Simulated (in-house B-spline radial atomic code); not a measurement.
Excitations of Th V (Th4+) by several methods

Full response, energies in eV; labels give the largest channel, * marks a mixed state, a dash one above the method's threshold, and an imaginary frequency an unstable closed-shell reference. Computed with an all-electron radial atomic-structure program (B-spline basis): linear response of the closed shell [Xe] 4f14 5d10 6s2 6p6 with each method's own kernel (bare exchange for TDHF, static screening on G0W0 levels for BSE, the adiabatic kernel for functionals); scalar-relativistic (spin-free one-electron X2C), finite nucleus, no spin-orbit coupling, no double excitations, S, P, D and F terms only; shells from n = 4 respond. Only terms of natural parity with L up to 3 were computed.

Spin-orbit coupling is strong here, so these LS terms don't match observed levels.

```json
{"method": "TDHF", "6p → 5f 3D": "19.516", "6p → 5f 1D": "23.123", "6p → 6d 3P": "22.356", "α (bohr³)": "7.558"}
{"method": "BSE on G0W0@HF", "6p → 5f 3D": "19.156", "6p → 5f 1D": "22.575", "6p → 6d 3P": "22.903", "α (bohr³)": "7.348"}
{"method": "LDA VWN5", "6p → 5f 3D": "18.285", "6p → 5f 1D": "21.295", "6p → 6d 3P": "22.689", "α (bohr³)": "7.596"}
{"method": "PBE", "6p → 5f 3D": "?", "6p → 5f 1D": "?", "6p → 6d 3P": "?", "α (bohr³)": "?"}
{"method": "PBE0", "6p → 5f 3D": "18.428", "6p → 5f 1D": "21.682", "6p → 6d 3P": "22.469", "α (bohr³)": "7.608"}
{"method": "B3LYP (VWN-RPA)", "6p → 5f 3D": "18.439", "6p → 5f 1D": "21.616", "6p → 6d 3P": "22.454", "α (bohr³)": "7.621"}
{"method": "CAM-B3LYP", "6p → 5f 3D": "?", "6p → 5f 1D": "?", "6p → 6d 3P": "?", "α (bohr³)": "?"}
{"method": "LC-wPBE", "6p → 5f 3D": "18.355", "6p → 5f 1D": "21.616", "6p → 6d 3P": "22.453", "α (bohr³)": "7.597"}
{"method": "wB97X", "6p → 5f 3D": "18.316", "6p → 5f 1D": "21.529", "6p → 6d 3P": "22.777", "α (bohr³)": "7.651"}
{"method": "HSE06", "6p → 5f 3D": "18.393", "6p → 5f 1D": "21.650", "6p → 6d 3P": "22.417", "α (bohr³)": "7.632"}
{"method": "BHandHLYP", "6p → 5f 3D": "18.895", "6p → 5f 1D": "22.164", "6p → 6d 3P": "22.540", "α (bohr³)": "7.576"}
{"method": "BLYP", "6p → 5f 3D": "18.083", "6p → 5f 1D": "21.247", "6p → 6d 3P": "22.249", "α (bohr³)": "7.675"}
{"method": "PBEsol", "6p → 5f 3D": "18.095", "6p → 5f 1D": "21.260", "6p → 6d 3P": "22.408", "α (bohr³)": "7.629"}
{"method": "BP86", "6p → 5f 3D": "18.074", "6p → 5f 1D": "21.249", "6p → 6d 3P": "22.421", "α (bohr³)": "7.642"}
{"method": "LDA exchange-only", "6p → 5f 3D": "18.157", "6p → 5f 1D": "21.456", "6p → 6d 3P": "21.944", "α (bohr³)": "7.704"}
{"method": "B97-1", "6p → 5f 3D": "18.359", "6p → 5f 1D": "21.541", "6p → 6d 3P": "22.753", "α (bohr³)": "7.621"}
{"method": "RPBE", "6p → 5f 3D": "17.948", "6p → 5f 1D": "21.179", "6p → 6d 3P": "22.244", "α (bohr³)": "7.678"}
{"method": "OLYP", "6p → 5f 3D": "17.728", "6p → 5f 1D": "20.975", "6p → 6d 3P": "22.217", "α (bohr³)": "7.604"}
```

(1) What does CAM-B3LYP give?

(2) What does PBE give?

## Answers

(1) 6p → 5f 3D: 18.553; 6p → 5f 1D: 21.738; 6p → 6d 3P: 22.497; α: 7.602 (eV, bohr³).

(2) 6p → 5f 3D: 18.006; 6p → 5f 1D: 21.208; 6p → 6d 3P: 22.305; α: 7.664 (eV, bohr³).

Time and hardware: 18 timed runs behind this took 2 to 4.1 s of wall time each (median 3 s), on one thread of Intel Xeon 6975P-C (Granite Rapids). The hosts were shared with other jobs, which can slow a run.
